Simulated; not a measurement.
Relaxation of Cd(vinyl)2 (C₄H₆Cd) with RKS PBE0-D4/def2-SVP.

```sh
$ dft run in.yaml --threads 4 --pin off --events-out ev --progress --plain --max-ram 3916MiB
```

```yaml
crystal:
  periodic: [false, false, false]
  atoms:
    - {symbol: Cd, position_ang: [-1.460710, -0.449700, -0.000610]}
    - {symbol: C, position_ang: [-0.661430, -0.216240, 2.027820]}
    - {symbol: C, position_ang: [0.648200, -0.409050, 2.084680]}
    - {symbol: H, position_ang: [-1.157790, 0.040240, 2.963220]}
    - {symbol: H, position_ang: [1.239730, -0.675830, 1.205810]}
    - {symbol: H, position_ang: [1.222120, -0.319640, 3.005140]}
    - {symbol: C, position_ang: [-0.676650, -0.187270, -2.031310]}
    - {symbol: C, position_ang: [0.310100, 0.695460, -2.082110]}
    - {symbol: H, position_ang: [-0.958390, -0.659380, -2.972300]}
    - {symbol: H, position_ang: [0.663160, 1.230490, -1.197730]}
    - {symbol: H, position_ang: [0.831660, 0.950910, -3.002610]}
basis:
  gaussian: {orbitals: def2-SVP}
hamiltonian: {xc: pbe0, dispersion: d4}
scf: {lower_state_search: "off"}
output: {orbitals: {seedname: orbitals}}
relax: {f_tol: 0.02, max_steps: 100}
```

It took 36 s on 4 threads of Arm Neoverse V1 on a shared host.

Positions (Å) and forces (eV/Å) at steps 1, 2, 3, 4, 5, 6, 7, 8, 9, 10, 13, 14, 16, 18, 19, 22, 23, 25 of 25:

```xyz
11
step=1 energy=-8798.6392 eV
Cd   -1.461   -0.450   -0.001    1.122    0.354   -0.002
C    -0.661   -0.216    2.028   -1.171   -0.172   -0.605
C     0.648   -0.409    2.085    0.624   -0.164   -0.297
H    -1.158    0.040    2.963   -0.337    0.074    0.113
H     1.240   -0.676    1.206    0.171   -0.063   -0.140
H     1.222   -0.320    3.005    0.171    0.084    0.365
C    -0.677   -0.187   -2.031   -1.075   -0.517    0.594
C     0.310    0.695   -2.082    0.432    0.473    0.294
H    -0.958   -0.659   -2.972   -0.235   -0.245   -0.104
H     0.663    1.230   -1.198    0.114    0.147    0.149
H     0.832    0.951   -3.003    0.186    0.030   -0.367
11
step=2 energy=-8798.8566 eV
Cd   -1.276   -0.390   -0.001    0.185    0.058    0.004
C    -0.681   -0.297    2.031   -0.204    0.106   -0.280
C     0.649   -0.430    2.117    0.149   -0.013    0.145
H    -1.226    0.008    2.934   -0.087   -0.116   -0.070
H     1.272   -0.696    1.253    0.053   -0.022    0.034
H     1.206   -0.275    3.051    0.006   -0.028    0.075
C    -0.738   -0.130   -2.034   -0.107   -0.210    0.268
C     0.299    0.713   -2.115    0.117    0.091   -0.149
H    -1.030   -0.673   -2.942   -0.137    0.055    0.081
H     0.680    1.265   -1.246    0.030    0.054   -0.035
H     0.843    0.905   -3.050   -0.008    0.023   -0.072
11
step=3 energy=-8798.9486 eV
Cd   -1.143   -0.348    0.000   -0.006    0.002    0.002
C    -0.668   -0.284    2.029    0.249   -0.119    0.462
C     0.661   -0.425    2.223   -0.226   -0.013    0.294
H    -1.311   -0.099    2.916    0.266   -0.018   -0.407
H     1.360   -0.650    1.398   -0.095    0.123    0.186
H     1.140   -0.346    3.221   -0.170   -0.054   -0.274
C    -0.719   -0.134   -2.031    0.143    0.247   -0.465
C     0.313    0.716   -2.222   -0.212   -0.112   -0.288
H    -1.160   -0.632   -2.921    0.223    0.153    0.413
H     0.775    1.282   -1.394   -0.007   -0.160   -0.183
H     0.753    0.921   -3.220   -0.166   -0.050    0.260
11
step=4 energy=-8799.0169 eV
Cd   -1.047   -0.316    0.000    0.047    0.016    0.000
C    -0.648   -0.319    2.053    0.324    0.006    0.460
C     0.663   -0.470    2.347   -0.115    0.258    0.029
H    -1.350   -0.136    2.895    0.275   -0.186   -0.377
H     1.436   -0.586    1.556   -0.298   -0.093    0.397
H     1.065   -0.422    3.383   -0.189   -0.063   -0.376
C    -0.723   -0.091   -2.054    0.288    0.175   -0.462
C     0.289    0.757   -2.347    0.058   -0.304   -0.003
H    -1.211   -0.628   -2.897    0.124    0.318    0.381
H     0.877    1.270   -1.554   -0.323   -0.078   -0.407
H     0.650    0.941   -3.382   -0.190   -0.048    0.356
11
step=5 energy=-8799.1008 eV
Cd   -0.977   -0.294    0.000    0.147    0.037    0.003
C    -0.617   -0.353    2.061    0.145   -0.013    0.211
C     0.668   -0.474    2.444    0.080    0.092    0.178
H    -1.370   -0.222    2.859    0.162   -0.076   -0.210
H     1.516   -0.584    1.739   -0.339   -0.010    0.167
H     0.975   -0.444    3.508   -0.114   -0.045   -0.245
C    -0.715   -0.047   -2.062    0.106    0.093   -0.216
C     0.292    0.761   -2.443    0.120   -0.040   -0.166
H    -1.276   -0.566   -2.861    0.097    0.157    0.217
H     0.943    1.312   -1.735   -0.290   -0.168   -0.177
H     0.562    0.911   -3.507   -0.114   -0.026    0.238
11
step=6 energy=-8799.1363 eV
Cd   -0.836   -0.253    0.000   -0.291   -0.083   -0.002
C    -0.604   -0.373    2.079    0.125    0.045   -0.060
C     0.662   -0.465    2.512    0.147    0.009    0.187
H    -1.395   -0.304    2.841    0.023   -0.018   -0.139
H     1.521   -0.531    1.826   -0.090    0.003    0.130
H     0.930   -0.472    3.582   -0.047   -0.041   -0.100
C    -0.716   -0.022   -2.079    0.131    0.029    0.054
C     0.292    0.750   -2.512    0.123    0.072   -0.178
H    -1.342   -0.509   -2.842    0.013    0.027    0.145
H     0.976    1.273   -1.825   -0.072   -0.050   -0.135
H     0.510    0.908   -3.582   -0.061    0.009    0.099
11
step=7 energy=-8799.1890 eV
Cd   -0.749   -0.226    0.000   -0.020   -0.004    0.001
C    -0.552   -0.384    2.080   -0.023    0.041   -0.087
C     0.667   -0.498    2.626    0.065    0.002    0.077
H    -1.418   -0.324    2.754    0.060   -0.025    0.042
H     1.578   -0.557    2.014   -0.038   -0.004    0.098
H     0.837   -0.535    3.714   -0.052   -0.022   -0.081
C    -0.678    0.016   -2.080    0.004   -0.048    0.083
C     0.278    0.780   -2.627    0.052    0.033   -0.074
H    -1.371   -0.507   -2.753    0.038    0.054   -0.040
H     1.010    1.326   -2.014   -0.032   -0.017   -0.101
H     0.398    0.908   -3.714   -0.055   -0.011    0.082
11
step=8 energy=-8799.2128 eV
Cd   -0.656   -0.197    0.000    0.070    0.022   -0.004
C    -0.508   -0.384    2.080    0.067    0.009    0.077
C     0.662   -0.530    2.722   -0.019   -0.011    0.006
H    -1.407   -0.332    2.711   -0.002   -0.009   -0.003
H     1.628   -0.592    2.203   -0.053    0.008    0.004
H     0.727   -0.598    3.819   -0.029   -0.003   -0.052
C    -0.641    0.041   -2.080    0.061    0.026   -0.073
C     0.257    0.804   -2.723   -0.020   -0.004   -0.006
H    -1.366   -0.494   -2.709   -0.007    0.008    0.005
H     1.032    1.384   -2.204   -0.040   -0.033   -0.005
H     0.272    0.898   -3.819   -0.027   -0.012    0.051
11
step=9 energy=-8799.2155 eV
Cd   -0.602   -0.180    0.000    0.035    0.007    0.000
C    -0.489   -0.376    2.096   -0.004    0.031   -0.207
C     0.658   -0.551    2.764    0.027    0.017    0.018
H    -1.406   -0.313    2.698   -0.027   -0.006    0.033
H     1.635   -0.623    2.269   -0.017   -0.007    0.001
H     0.690   -0.626    3.860   -0.003   -0.019    0.013
C    -0.620    0.044   -2.095    0.011   -0.025    0.208
C     0.243    0.819   -2.765    0.027    0.008   -0.020
H    -1.355   -0.509   -2.695   -0.023   -0.012   -0.032
H     1.021    1.414   -2.271   -0.014   -0.006   -0.001
H     0.225    0.901   -3.860   -0.011    0.011   -0.012
11
step=10 energy=-8799.2184 eV
Cd   -0.571   -0.171    0.001    0.017    0.005   -0.001
C    -0.480   -0.363    2.088   -0.032    0.032   -0.017
C     0.654   -0.555    2.774   -0.003   -0.028    0.025
H    -1.404   -0.296    2.682    0.022   -0.020   -0.019
H     1.637   -0.631    2.294    0.009   -0.009   -0.005
H     0.667   -0.654    3.869   -0.004    0.022   -0.016
C    -0.605    0.039   -2.087   -0.010   -0.043    0.016
C     0.237    0.821   -2.775   -0.014    0.018   -0.024
H    -1.344   -0.523   -2.679    0.008    0.030    0.020
H     1.019    1.423   -2.297    0.000    0.014    0.005
H     0.191    0.911   -3.870    0.008   -0.019    0.015
11
step=13 energy=-8799.2195 eV
Cd   -0.528   -0.157    0.001    0.006    0.000    0.000
C    -0.463   -0.340    2.087    0.019   -0.009    0.023
C     0.648   -0.583    2.797   -0.020    0.000   -0.028
H    -1.394   -0.233    2.663    0.012    0.005    0.001
H     1.636   -0.711    2.336   -0.018    0.005    0.007
H     0.633   -0.671    3.892    0.004    0.000   -0.001
C    -0.578    0.029   -2.086    0.011    0.020   -0.023
C     0.217    0.841   -2.798   -0.023   -0.003    0.029
H    -1.300   -0.570   -2.659    0.013    0.001   -0.002
H     0.974    1.490   -2.339   -0.010   -0.017   -0.008
H     0.153    0.906   -3.893    0.006   -0.001    0.001
11
step=14 energy=-8799.2198 eV
Cd   -0.513   -0.152    0.001   -0.007   -0.001    0.000
C    -0.457   -0.319    2.089    0.031   -0.018    0.061
C     0.644   -0.603    2.801   -0.034    0.019   -0.062
H    -1.384   -0.170    2.664    0.050   -0.003   -0.023
H     1.627   -0.773    2.341   -0.050    0.006    0.019
H     0.625   -0.681    3.897    0.008   -0.003    0.004
C    -0.562    0.016   -2.087    0.015    0.030   -0.061
C     0.202    0.855   -2.802   -0.013   -0.035    0.061
H    -1.257   -0.618   -2.661    0.040    0.030    0.023
H     0.933    1.537   -2.345   -0.041   -0.033   -0.020
H     0.141    0.908   -3.898    0.003    0.008   -0.002
11
step=16 energy=-8799.2204 eV
Cd   -0.529   -0.159    0.000    0.013    0.010    0.001
C    -0.460   -0.307    2.089    0.023   -0.016    0.019
C     0.643   -0.609    2.790   -0.022    0.004   -0.016
H    -1.374   -0.129    2.674    0.001    0.004    0.001
H     1.614   -0.807    2.320   -0.011    0.001    0.004
H     0.637   -0.675    3.887    0.002    0.001   -0.005
C    -0.559    0.004   -2.088    0.014    0.019   -0.019
C     0.197    0.860   -2.791   -0.009   -0.021    0.017
H    -1.227   -0.646   -2.671    0.001   -0.001   -0.002
H     0.903    1.557   -2.322   -0.011   -0.005   -0.003
H     0.155    0.911   -3.888   -0.002    0.003    0.004
11
step=18 energy=-8799.2207 eV rejected
Cd   -0.509   -0.154    0.000   -0.017    0.013    0.001
C    -0.451   -0.272    2.092    0.017   -0.011    0.030
C     0.635   -0.634    2.792   -0.010   -0.037   -0.019
H    -1.351   -0.029    2.677    0.049   -0.007   -0.026
H     1.589   -0.904    2.319   -0.055    0.029    0.024
H     0.629   -0.691    3.889    0.008    0.015   -0.011
C    -0.535   -0.019   -2.091    0.023   -0.004   -0.030
C     0.176    0.877   -2.792   -0.019    0.020    0.025
H    -1.153   -0.718   -2.675    0.031    0.036    0.023
H     0.827    1.626   -2.321   -0.032   -0.053   -0.024
H     0.143    0.918   -3.890    0.006   -0.002    0.007
11
step=19 energy=-8799.2210 eV
Cd   -0.514   -0.153    0.001    0.008   -0.002    0.000
C    -0.452   -0.284    2.091   -0.016    0.003    0.004
C     0.636   -0.631    2.793    0.014    0.005    0.000
H    -1.356   -0.055    2.675    0.018   -0.005   -0.008
H     1.595   -0.880    2.323   -0.019    0.000    0.007
H     0.630   -0.684    3.891    0.000   -0.003   -0.002
C    -0.538   -0.012   -2.090   -0.014   -0.006   -0.002
C     0.180    0.874   -2.794    0.015    0.005    0.001
H    -1.171   -0.699   -2.672    0.012    0.012    0.008
H     0.848    1.608   -2.326   -0.017   -0.011   -0.007
H     0.143    0.916   -3.891    0.000    0.001    0.001
11
step=22 energy=-8799.2216 eV
Cd   -0.482   -0.144    0.001   -0.011    0.002    0.001
C    -0.435   -0.251    2.093    0.040   -0.011   -0.002
C     0.624   -0.663    2.804   -0.028    0.012    0.000
H    -1.323    0.047    2.669   -0.005    0.001    0.007
H     1.565   -0.985    2.342   -0.001   -0.002   -0.005
H     0.610   -0.703    3.902    0.000   -0.001   -0.001
C    -0.507   -0.029   -2.092    0.026    0.020    0.000
C     0.152    0.895   -2.805   -0.015   -0.033   -0.004
H    -1.087   -0.766   -2.666   -0.002    0.001   -0.006
H     0.765    1.680   -2.345   -0.001    0.006    0.006
H     0.118    0.919   -3.903   -0.002    0.005    0.004
11
step=23 energy=-8799.2217 eV
Cd   -0.469   -0.139    0.001    0.006   -0.006    0.000
C    -0.426   -0.231    2.094    0.060   -0.028    0.029
C     0.616   -0.682    2.808   -0.052    0.038   -0.026
H    -1.301    0.106    2.668    0.013   -0.006    0.002
H     1.546   -1.043    2.349   -0.025    0.003    0.001
H     0.601   -0.713    3.907    0.001   -0.005   -0.008
C    -0.486   -0.042   -2.093    0.030    0.070   -0.029
C     0.137    0.906   -2.809   -0.031   -0.067    0.024
H    -1.036   -0.804   -2.664    0.010    0.010   -0.002
H     0.718    1.717   -2.352   -0.015   -0.012    0.000
H     0.101    0.924   -3.908    0.003    0.004    0.008
11
step=25 energy=-8799.2219 eV
Cd   -0.466   -0.141    0.000   -0.005    0.001    0.000
C    -0.424   -0.231    2.094    0.009    0.002   -0.003
C     0.616   -0.683    2.809   -0.004    0.001    0.002
H    -1.297    0.113    2.667    0.003   -0.002    0.000
H     1.542   -1.052    2.351   -0.006    0.002    0.000
H     0.600   -0.711    3.907    0.002   -0.002    0.000
C    -0.486   -0.041   -2.093    0.009    0.000    0.002
C     0.135    0.906   -2.809   -0.013    0.002   -0.002
H    -1.030   -0.806   -2.665    0.003    0.003    0.000
H     0.709    1.722   -2.352   -0.001   -0.008   -0.001
H     0.102    0.923   -3.908    0.004    0.002    0.000
```

In the def2 sets Cd takes a core potential; there is no spin–orbit coupling.
